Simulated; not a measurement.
Molecule: CNO, charge 0, multiplicity 2. 
Structure (B3LYP-D3(BJ)/def2-TZVP minimum search):
SMILES: N#C[O]
```xyz
3

O      0.0000     0.0000    -1.1348
C      0.0000     0.0000     0.0405
N      0.0000     0.0000     1.2622
```
Charge 0, spin multiplicity 2.

Quantity: vertical ionisation energy (to the triplet state of charge +1; each state is the SCF solution reached for its spin; the UHF <S^2> is 2.27 for the triplet (pure: 2.00)), in eV. Correlated levels leave the core frozen; radicals and triplets are spin-unrestricted; no spin-orbit term is included. No relativistic terms. Basis-set limits of correlation are two-point, X^-3; Hartree-Fock from the larger set. The bracket is a focal-point correction in the basis named.

RI-MP2/CBS(aug-cc-pVTZ,aug-cc-pVQZ)+[CCSD(T)-MP2]/aug-cc-pVTZ gives 12.17 eV.

Another calculation gave 12.18 eV. Which level was it?
(A) PBE/def2-TZVPD
(B) SVWN5/def2-TZVPD
(C) CAM-B3LYP/def2-TZVPD

C, CAM-B3LYP/def2-TZVPD. The others give 12.01 (PBE), 12.29 (SVWN5) eV.
